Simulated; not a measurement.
A nudged elastic band was laid between two geometries of C2H4LiNO (9 atoms, charge 0, multiplicity 1).

These are results of RKS B3LYP-D4/STO-3G, not measurements.

- movable images: 7
- climbing image: yes
- spring: 5.0 eV/Å²
- optimiser: quadratic models (default)
- start path: through a guess of the saddle point
- force threshold: 0.03 eV/Å
- iteration limit: 60
- end points: relaxed

Image 0:

```xyz
9
Properties=species:S:1:pos:R:3
Li -2.493 -0.957 1.011
N -1.383 0.165 0.697
C -0.483 1.056 0.437
O 0.774 0.860 -0.204
C 0.980 -0.553 -0.579
H -0.543 2.145 0.680
H 1.975 -0.592 -1.062
H 0.968 -1.218 0.309
H 0.205 -0.906 -1.289
```

Image 8:

```xyz
9
Properties=species:S:1:pos:R:3
Li -1.268 -0.883 0.436
N -1.089 0.815 0.682
C 0.027 1.579 0.296
O 1.008 0.796 -0.330
C 0.793 -0.657 -0.509
H -1.745 1.501 1.130
H 1.679 -1.080 -1.016
H 0.693 -1.195 0.479
H -0.098 -0.874 -1.169
```

(1) Which bonds break or form, and what moves?

(2) What energy profile does the band end with?

(3) What is the geometry of the highest image?

Answers

(1) Bonds broken: C3–H6. Bonds formed: Li1–C5, N2–H6.

(2) The run converged. The highest image is number 3 of 0 to 8, 3.62 eV above the first end and 2.19 eV above the last; the last end lies 1.43 eV above the first. Neighbouring images differ by up to 1.6 eV, so the band resolves the path poorly. A vibrational analysis at the climbing image gives one clearly imaginary mode, 1925i cm⁻¹: a first-order saddle point. The orbitals stay closed-shell, which can raise the energy where a bond breaks towards radicals; this wasn't checked here. Limits of this set-up: minimal basis.

| image | path coordinate (Å) | energy (eV) | C3–H6 (Å) | Li1–C5 (Å) | N2–H6 (Å) |
| --- | --- | --- | --- | --- | --- |
| 0 | 0.00 | 0.00 | 1.12 | 3.84 | 2.15 |
| 1 | 0.41 | 0.40 | 1.11 | 3.89 | 1.99 |
| 2 | 0.82 | 2.03 | 1.12 | 3.84 | 1.68 |
| 3 | 1.23 | 3.62 | 1.28 | 3.81 | 1.30 |
| 4 | 1.62 | 2.46 | 1.63 | 3.77 | 1.07 |
| 5 | 2.02 | 1.89 | 1.88 | 3.48 | 1.06 |
| 6 | 2.42 | 1.72 | 1.93 | 3.09 | 1.05 |
| 7 | 2.82 | 1.55 | 1.95 | 2.68 | 1.05 |
| 8 | 3.22 | 1.43 | 1.96 | 2.28 | 1.05 |

(3) 
```xyz
9
Properties=species:S:1:pos:R:3
Li -2.426 -0.632 1.042
N -1.206 0.371 0.652
C -0.204 1.270 0.346
O 0.967 0.855 -0.298
C 1.014 -0.607 -0.606
H -1.278 1.638 0.934
H 1.988 -0.768 -1.103
H 0.954 -1.219 0.315
H 0.190 -0.907 -1.282
```

Run time: 2.5 min on 1 thread of Arm Neoverse V1, on a shared host, peak memory 0.098 GiB.
